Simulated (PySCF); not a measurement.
C2H5FGaN, neutral, multiplicity 1. Atoms are numbered in the order given.

```xyz
10

Ga    -0.8824     0.0317    -0.8742
H     -0.8540    -1.3910    -1.5329
H     -2.1118     0.7282    -0.1944
F      0.2812     1.1749    -1.5907
C      2.0206    -0.6172     2.8557
C      1.0805    -0.4677     1.7489
N      0.3443    -0.3460     0.8738
H      2.0021     0.2892     3.4773
H      3.0338    -0.7653     2.4558
H      1.7370    -1.4863     3.4661
```
Charge 0, spin multiplicity 1.

Coordinates come from a ωB97X-D3(BJ)/def2-SVP optimisation. The structure was generated by enumeration; whether it is a known compound was not checked.

These are IEF-PCM-ωB97X/def2-SVP in PySCF 2.14.0 values and carry that method's errors.

The values are the electrostatic part of the solvation free energy, E(continuum) − E(gas) at the gas-phase geometry, in a cavity of scaled van der Waals radii (PySCF's table); cavitation and dispersion terms are not included. A continuum can't describe solvent molecules that bind to the metal. In vacuum the orbital gap is 11.49 eV. The dipole moment in vacuum is 8.12 D.

| solvent | ε | ΔG(elec) (kcal/mol) | dipole (D) | gap (eV) |
|---|---|---|---|---|
| water | 78.36 | -12.9 | 9.43 | 12.59 |
| dichloromethane | 8.93 | -11.2 | 9.26 | 12.47 |
| diethylether | 4.24 | (withheld) | (withheld) | (withheld) |

Q: Fill in the missing entries. (Estimate from the structure and the level; the computed values follow.)

A: 
- diethylether, ΔG(elec) (kcal/mol): -9.3
- diethylether, dipole (D): 9.06
- diethylether, gap (eV): 12.33
